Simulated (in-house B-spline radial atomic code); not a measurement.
## LDA exchange-only excitations of Lv⁴⁺

Method: LDA exchange-only. Computed with a B-spline radial code for spherical atoms: linear response of the closed shell [Rn] 5f14 6d10 7s2 with the functional's adiabatic kernel; scalar-relativistic (spin-free one-electron X2C), finite nucleus, no spin-orbit coupling, no double excitations, S, P, D and F terms only; shells from n = 5 respond. Only terms of natural parity with L up to 3 were computed.

The configuration is carried over from the isoelectronic series.

Spin-orbit coupling is strong here, so these LS terms don't match observed levels.

Command:
```bash
python run_td.py task.json out
```
Settings (radii: box in bohr, nucleus in fm):
```
Z                        116
electrons                112
configuration            [Rn] 5f14 6d10 7s2
hamiltonian              x2c
method                   lda,
box_radius               19.1
rms_radius               6.12259
intervals                70
```

Cost of the run: 1.6 s on 1 thread of Intel(R) Xeon(R) 6975P-C (Granite Rapids) (shared host).

The lowest states, in the order of their Tamm-Dancoff energies; the method's threshold (minus the highest occupied level) is 55.52 eV. Labels give the largest channel, * marks a mixed state, and oscillator strengths are full-response dipole values. Semilocal kernels can invert the small singlet-triplet splittings of Rydberg terms. Energies in eV:

| state | full response | Tamm-Dancoff | oscillator strength |
| --- | --- | --- | --- |
| 7s → 7p 3P | 18.423 | 18.488 | - |
| 7s → 7p 1P | ? | ? | ? |
| 6d → 7p 3P | 25.120 | 25.151 | - |
| 6d → 7p 3F | 25.272 | 25.294 | - |
| 6d → 7p 1F | 25.939 | 25.946 | - |
| 6d → 7p 1P | 27.225 | 27.463 | 1.7 |
| 7s → 8s 3S | 32.32 | 32.33 | - |
| 7s → 8s 1S | 32.99 | 33.01 | - |
| 7s → 7d 3D | ? | ? | - |
| 7s → 7d 1D | 34.37 | 34.37 | - |
| 7s → 6f 3F | 35.14 | 35.17 | - |
| 7s → 6f 1F | 36.17 | 36.19 | - |
| 7s → 8p 3P | 38.39 | 38.39 | - |
| 7s → 8p 1P | 38.65 | 38.66 | 0.0129 |
| 6d → 8s 3D | 38.90 | 38.90 | - |
| 6d → 8s 1D | 39.11 | 39.12 | - |

Question: Where does 7s → 7p 1P lie?

Answer: At 20.804 eV in full response, 21.035 eV in Tamm-Dancoff, oscillator strength 1.14.

Question: Where does 7s → 7d 3D lie?

Answer: At 33.92 eV in full response, 33.93 eV in Tamm-Dancoff.

Question: How large is the singlet-triplet splitting of 7s → 7p (P terms) in Tamm-Dancoff?

Answer: 2.55 eV, from the unrounded values.

Question: What polarisabilities and dispersion coefficient does the method give?

Answer: Dipole 7.31 bohr³, quadrupole 16.14 bohr⁵, C6 56.43 hartree·bohr⁶ for two such species.
